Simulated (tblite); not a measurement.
Parent: `[F:1][CH2:2][C@@H:3]1[C@H:4]2[CH2:5][C@@H:6]12` with F1–C2–C3–C4 156°, C5H7F.

The geometries are computed with GFN2-xTB (gas phase). One conformer each, not checked by frequencies here.

```tsv
coordinate of the parent	value
F1–C2	1.377 Å
C2–C3	1.508 Å
C3–C4	1.499 Å
C4–C5	1.496 Å
C5–C6	1.495 Å
C3–C6	1.501 Å
C4–C6	1.481 Å
F1–C2–C3	110.5°
C2–C3–C4	118.6°
C2–C3–C6	118.9°
C4–C3–C6	59.2°
C3–C4–C5	96.1°
C3–C4–C6	60.5°
C5–C4–C6	60.3°
C4–C5–C6	59.4°
C3–C6–C5	96.1°
C3–C6–C4	60.4°
C4–C6–C5	60.4°
```

Problem. How does the shared frame change in `[CH2:1]=[CH:2][CH2:3][C@@:4]1([CH2:5][F:6])[C@@H:7]2[CH2:8][C@H:9]12` with C1–C2–C3–C4 119°, C2–C3–C4–C5 -68°, C3–C4–C5–F6 -69°, C8H11F? Atoms pair as F1 = F6, C2 = C5, C3 = C4, C4 = C7, C5 = C8, C6 = C9 (parent first).

Solution. 
```
  parent  relative  value in the relative  change
   F1–C2     F6–C5                1.379 Å  +0.002
   C2–C3     C5–C4                1.516 Å  +0.008
   C3–C4     C4–C7                1.502 Å  +0.003
   C4–C5     C7–C8                1.496 Å   0.000
   C5–C6     C8–C9                1.494 Å  -0.001
   C3–C6     C4–C9                1.502 Å  +0.001
   C4–C6     C7–C9                1.492 Å  +0.011
F1–C2–C3  F6–C5–C4                 110.0°    -0.5
C2–C3–C4  C5–C4–C7                 122.0°    +3.4
C2–C3–C6  C5–C4–C9                 122.2°    +3.3
C4–C3–C6  C7–C4–C9                  59.5°    +0.3
C3–C4–C5  C4–C7–C8                  98.8°    +2.7
C3–C4–C6  C4–C7–C9                  60.2°    -0.3
C5–C4–C6  C8–C7–C9                  60.0°    -0.3
C4–C5–C6  C7–C8–C9                  59.9°    +0.5
C3–C6–C5  C4–C9–C8                  98.9°    +2.8
C3–C6–C4  C4–C9–C7                  60.2°    -0.2
C4–C6–C5  C7–C9–C8                  60.1°    -0.3
```

Of the parent's bonds, C4–C6 changes most (+0.011 Å). Bonds of the relative outside the shared frame: C1=C2 1.319, C2–C3 1.498, C3–C4 1.527 Å. Point group C1 → C1.

Problem. How does the shared frame change in `[CH3:1][C@@:2]1([CH2:3][F:4])[C@@H:5]2[CH2:6][C@H:7]12` with C1–C2–C3–F4 65°, C6H9F? Atoms pair as F1 = F4, C2 = C3, C3 = C2, C4 = C7, C5 = C6, C6 = C5 (parent first).

Solution. 
```csv
parent,relative,value in the relative,change
F1–C2,F4–C3,1.378 Å,+0.001
C2–C3,C3–C2,1.517 Å,+0.009
C3–C4,C2–C7,1.502 Å,+0.003
C4–C5,C7–C6,1.496 Å,0.000
C5–C6,C6–C5,1.494 Å,-0.001
C3–C6,C2–C5,1.502 Å,+0.001
C4–C6,C7–C5,1.493 Å,+0.012
F1–C2–C3,F4–C3–C2,110.2°,-0.3
C2–C3–C4,C3–C2–C7,121.7°,+3.1
C2–C3–C6,C3–C2–C5,122.3°,+3.4
C4–C3–C6,C7–C2–C5,59.6°,+0.4
C3–C4–C5,C2–C7–C6,99.0°,+2.9
C3–C4–C6,C2–C7–C5,60.2°,-0.3
C5–C4–C6,C6–C7–C5,60.0°,-0.3
C4–C5–C6,C7–C6–C5,59.9°,+0.5
C3–C6–C5,C2–C5–C6,99.0°,+2.9
C3–C6–C4,C2–C5–C7,60.2°,-0.2
C4–C6–C5,C7–C5–C6,60.1°,-0.3
```

Of the parent's bonds, C4–C6 changes most (+0.012 Å). Bonds of the relative outside the shared frame: C1–C2 1.518 Å. Point group C1 → C1.

Problem. How does the shared frame change in `[CH3:1][CH2:2][C@:3]1([CH2:4][F:5])[C@@H:6]2[CH2:7][C@H:8]12` with C1–C2–C3–C4 86°, C2–C3–C4–F5 -176°, C7H11F? Atoms pair as F1 = F5, C2 = C4, C3 = C3, C4 = C8, C5 = C7, C6 = C6 (parent first).

Solution. 
| parent | relative | value in the relative | change |
| --- | --- | --- | --- |
| F1–C2 | F5–C4 | 1.373 Å | -0.004 |
| C2–C3 | C4–C3 | 1.522 Å | +0.014 |
| C3–C4 | C3–C8 | 1.501 Å | +0.002 |
| C4–C5 | C8–C7 | 1.495 Å | -0.001 |
| C5–C6 | C7–C6 | 1.494 Å | -0.001 |
| C3–C6 | C3–C6 | 1.501 Å | 0.000 |
| C4–C6 | C8–C6 | 1.495 Å | +0.014 |
| F1–C2–C3 | F5–C4–C3 | 111.7° | +1.2 |
| C2–C3–C4 | C4–C3–C8 | 115.7° | -2.9 |
| C2–C3–C6 | C4–C3–C6 | 115.7° | -3.2 |
| C4–C3–C6 | C8–C3–C6 | 59.7° | +0.5 |
| C3–C4–C5 | C3–C8–C7 | 98.2° | +2.1 |
| C3–C4–C6 | C3–C8–C6 | 60.1° | -0.4 |
| C5–C4–C6 | C7–C8–C6 | 60.0° | -0.3 |
| C4–C5–C6 | C8–C7–C6 | 60.0° | +0.6 |
| C3–C6–C5 | C3–C6–C7 | 98.2° | +2.1 |
| C3–C6–C4 | C3–C6–C8 | 60.1° | -0.3 |
| C4–C6–C5 | C8–C6–C7 | 60.0° | -0.4 |

Of the parent's bonds, C2–C3 and C4–C6 change most and about equally (+0.014 Å). Bonds of the relative outside the shared frame: C1–C2 1.526, C2–C3 1.524 Å. Point group C1 → C1.

Problem. How does the shared frame change in `[F:1][CH2:2][C:3]1([CH2:4][F:5])[C@@H:6]2[CH2:7][C@H:8]12` with F1–C2–C3–C4 173°, C2–C3–C4–F5 53°, C6H8F2? Atoms pair as F1 = F5, C2 = C4, C3 = C3, C4 = C8, C5 = C7, C6 = C6 (parent first).

Solution. 
```csv
parent,relative,value in the relative,change
F1–C2,F5–C4,1.377 Å,0.000
C2–C3,C4–C3,1.517 Å,+0.009
C3–C4,C3–C8,1.500 Å,+0.001
C4–C5,C8–C7,1.495 Å,-0.001
C5–C6,C7–C6,1.494 Å,-0.001
C3–C6,C3–C6,1.501 Å,0.000
C4–C6,C8–C6,1.495 Å,+0.014
F1–C2–C3,F5–C4–C3,110.1°,-0.4
C2–C3–C4,C4–C3–C8,122.5°,+3.9
C2–C3–C6,C4–C3–C6,123.5°,+4.6
C4–C3–C6,C8–C3–C6,59.8°,+0.6
C3–C4–C5,C3–C8–C7,98.6°,+2.5
C3–C4–C6,C3–C8–C6,60.1°,-0.4
C5–C4–C6,C7–C8–C6,60.0°,-0.3
C4–C5–C6,C8–C7–C6,60.0°,+0.6
C3–C6–C5,C3–C6–C7,98.6°,+2.5
C3–C6–C4,C3–C6–C8,60.1°,-0.3
C4–C6–C5,C8–C6–C7,60.0°,-0.4
```

Of the parent's bonds, C4–C6 changes most (+0.014 Å). Bonds of the relative outside the shared frame: F1–C2 1.371, C2–C3 1.524 Å. Point group C1 → C1.

Time and hardware: 5 timed runs behind this (GFN2-xTB geometry optimisation; inputs of 13 to 20 atoms) needed 0.13 to 0.86 s of wall time each (median 0.6 s), on one thread of Arm Neoverse N1 or Arm Neoverse V2. The hosts were shared with other jobs, which can slow a run.
